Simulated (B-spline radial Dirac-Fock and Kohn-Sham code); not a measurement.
Auger decay of the M1 hole in Cf⁴⁺

System: californium as Cf⁴⁺ in the configuration 1s2 2s2 2p6 3s2 3p6 3d10 4s2 4p6 4d10 4f14 5s2 5p6 5d10 5f8 6s2 6p6.

The run's input, task.json:

```json
{"items": [{
  "Z": 98,
  "q": 4,
  "cfg": [[1, 0, 2], [2, 0, 2], [2, 1, 6], [3, 0, 2], [3, 1, 6], [3, 2, 10], [4, 0, 2], [4, 1, 6], [4, 2, 10], [4, 3, 14], [5, 0, 2], [5, 1, 6], [5, 2, 10], [5, 3, 8], [6, 0, 2], [6, 1, 6]],
  "A": 251,
  "rrms": 5.8435,
  "do": ["binding", "quiet", "decay"],
  "holes": ["K", "L1", "L2", "L3", "M1", "M2", "M3", "M4", "M5", "N1", "N2", "N3", "N4", "N5", "N6", "N7"]
}]}
```

Launch: `python xray_run.py task.json out`

Level of theory: a relativistic independent-particle model: LDA orbitals of the hole state, radiative multipoles to third order, Auger rates from the Coulomb interaction with a continuum orbital, Dirac-Fock energies; a radial atomic solver. Kinetic energies are configuration averages from the vacuum level; the two-hole energies are estimated from single-hole states.

```tsv
transition	kinetic energy (eV)	width (meV)	share (%)
M1-M2O3	73.03	406	2.1
M1-M2O4	193.8	236	1.2
M1-M2O5	207.0	299	1.5
M1-M3N3	240.5	656	3.3
M1-M4N1	348.7	550	2.8
M1-M5N1	585.9	738	3.7
M1-M3N5	600.2	527	2.7
M1-M4N3	878.1	225	1.1
M1-M3N6	995.6	4310	21.8
M1-M3N7	1013.2	5120	25.9
M1-M5N3	1115.6	260	1.3
M1-M3O1	1135.2	235	1.2
M1-M4N4	1179.3	185	0.9
M1-M3O2	1215.2	247	1.3
M1-M4N5	1238.5	215	1.1
M1-M5N4	1414.2	251	1.3
M1-M5N5	1477.0	330	1.7
M1-M3O6	1566.4	226	1.1
M1-M3O7	1568.5	262	1.3
M1-M4N6	1637.7	209	1.1
M1-M4N7	1652.0	202	1.0
M1-M5N6	1872.0	260	1.3
M1-M5N7	1890.6	375	1.9
M1-N1N5	3913.9	211	1.1
```

Coster-Kronig rates are the weakest part of this model and often come out 1.5 to 2.5 times too large. The listed channels hold 84 % of the non-radiative rate. Summed by principal shells, of 19.7 eV in all: MMN 74.5 %, MMO 14.5 %, MNN 6.7 %, MNO 2.0 %, MMP 1.9 %, MNP 0.2 %.

Values without a named source are computed, but for edge energies of neutral atoms, which are taken from tables.
